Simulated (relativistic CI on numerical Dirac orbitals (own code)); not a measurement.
# Sensitivity of the levels of Rg70+ to α and to the nuclear radius

Method of calculation: Dirac-Coulomb-Breit CI, KLI orbitals optimised for each configuration, derivatives by finite differences, unscaled Slater integrals, QED left out (own radial code, finite nucleus).

Configuration list (outside the closed core [Ar] 3d10): 4s²4p⁶4d⁵, 4s²4p⁶4d⁴4f, 4s²4p⁴4d⁷, 4s4p⁶4d⁶, 4p⁶4d⁷, 4s²4p⁶4d⁴5s, 4s²4p⁶4d³5s², 4p⁶4d⁵5s². Levels of other configurations are missing.

With x = (α/α₀)² − 1 an excitation energy changes as ω = ω₀ + qx; K = 2q/ω₀ is the relative enhancement. Terms are leading LS components, so labels can repeat. The field-shift factor is F = δν/δ⟨r²⟩ for the transition from the lowest level.

Lowest level 4s²4p⁶4d⁵ ²D5/2.

```csv
Level,ω₀ (cm⁻¹),q (cm⁻¹),K,F (GHz/fm²)
4s²4p⁶4d⁵ ⁶S5/2,1129738,1.269e+06,2.25,338
4s²4p⁶4d⁵ ⁴G7/2,1194547,1.263e+06,2.12,339
4s²4p⁶4d⁵ ⁴D3/2,1203416,1.269e+06,2.11,335
4s²4p⁶4d⁵ ²H11/2,1207921,1.255e+06,2.08,347
4s²4p⁶4d⁵ ²G9/2,1239356,1.263e+06,2.04,343
4s²4p⁶4d⁵ ²D5/2,1261244,1.268e+06,2.01,340
4s²4p⁶4d⁵ ²F7/2,1283688,1.266e+06,1.97,339
4s²4p⁶4d⁵ ²S1/2,1291585,1.28e+06,1.98,336
4s²4p⁶4d⁵ ²D3/2,1393348,1.28e+06,1.84,350
4s²4p⁶4d⁵ ⁶S5/2,2312893,2.536e+06,2.19,671
4s²4p⁶4d⁵ ⁴D7/2,2369306,2.534e+06,2.14,672
4s²4p⁶4d⁵ ⁴G11/2,2376845,2.526e+06,2.13,683
4s²4p⁶4d⁵ ⁴G9/2,2385331,2.53e+06,2.12,676
```

At this charge energies of transitions that change n are usually good to better than 1 %, and those within a shell (Δn = 0) to a few per cent.
